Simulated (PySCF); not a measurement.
Caution: the unrestricted state is spin-contaminated.  The multiplicity is imposed and other spin states were not computed.

# [W(Cl)4]- (charge -1, multiplicity 2)

Computed with TPSSh-D3(BJ)/def2-TZVP // TPSS-D3(BJ)/def2-SVP run with PySCF 2.14.0.

- highest occupied spin orbital: -0.61 eV
- charge on the central atom (Mulliken): 0.81 e
- spin population on the central atom (Mulliken): 0.88
- total energy: -1908.2728 Ha
- cost: about 23 core-minutes (a rough figure)

```xyz
5

W      0.0137     0.0085     0.0270
Cl     0.8075    -2.0425     0.8432
Cl     2.0246     1.1396     0.4512
Cl    -1.3158     1.9192     0.3163
Cl    -1.4629    -0.9828    -1.5022
```
Charge -1, spin multiplicity 2.
